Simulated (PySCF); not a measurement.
Ga2(mu-F)2(H)4 (F2Ga2H4), SMILES [F][GaH2].[F][GaH2] (of the two monomers; the molecule is their bridged dimer), neutral, multiplicity 1.

Coordinates come from a B3LYP-D3(BJ)/def2-SVP optimisation. The isomer is the one that the SMILES or the coordinates give; other isomers of the formula were not compared.

Computed with TDDFT-B3LYP/def2-SVPD run with PySCF 2.14.0.

Vertical excitations. Gas-phase values at a fixed geometry. State labels are in the subgroup D2h.

Give excitation energies, oscillator strengths and character. (The exact figures need the calculation; the answer reports its results.)


```csv
state,symmetry,energy (eV),λ (nm),f,main pairs
S1,B1g,6.47,192,0.000,HOMO→LUMO 97 %
S2,Au,6.75,184,0.000,HOMO−1→LUMO 93 %
S3,B3u,7.49,165,0.001,HOMO→LUMO+1 97 %
S4,Au,7.62,163,0.000,HOMO→LUMO+2 93 %
S5,B2g,7.76,160,0.000,HOMO−1→LUMO+1 92 %
S6,B1g,7.91,157,0.000,HOMO−1→LUMO+2 97 %
S7,B3u,7.99,155,0.357,HOMO→LUMO+3 89 %
S8,B2g,8.12,153,0.000,"HOMO→LUMO+4 55 %, HOMO−1→LUMO+3 39 %"
S9,B3g,8.15,152,0.000,HOMO−2→LUMO 99 %
S10,B2g,8.31,149,0.000,"HOMO−1→LUMO+3 55 %, HOMO→LUMO+4 37 %"
T1,B1g,6.14,202,0,HOMO→LUMO 91 %
T2,Au,6.34,195,0,"HOMO−1→LUMO 82 %, HOMO→LUMO+2 17 %"
T3,B3u,6.89,180,0,"HOMO→LUMO+3 53 %, HOMO−1→LUMO+6 17 %, HOMO→LUMO+1 13 %, HOMO→LUMO+5 9 %"
T4,B2g,6.99,177,0,"HOMO−1→LUMO+3 47 %, HOMO→LUMO+6 30 %, HOMO−1→LUMO+5 9 %"
```
Triplets are in the Tamm–Dancoff approximation, which puts them higher than full response would, so one can lie above its singlet here.
